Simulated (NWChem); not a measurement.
```
                     SMILES   formula  geometry optimised at
-  ------------------------  --------  ---------------------
A              [Br][Ba][Br]     BaBr2          PBE0/def2-SVP
B  [OH][Sn]([Cl])([OH])[OH]  SnH3O3Cl    PBE-D3(BJ)/def2-SVP
C         [F][Al]([SH])[Cl]   AlHSClF          PBE0/def2-SVP
D                n1cnc[nH]1    C2H3N3          PBE0/def2-SVP
```

Question: Rank by lowest singlet excitation energy, lowest first, as NWChem gives it at B3LYP/def2-SVP, TDA; def2 core potentials past Kr. Flexible species stand in one conformer each, which need not be the lowest.

Answer: A (3.63 eV), B (4.81 eV), C (5.66 eV), D (6.24 eV)
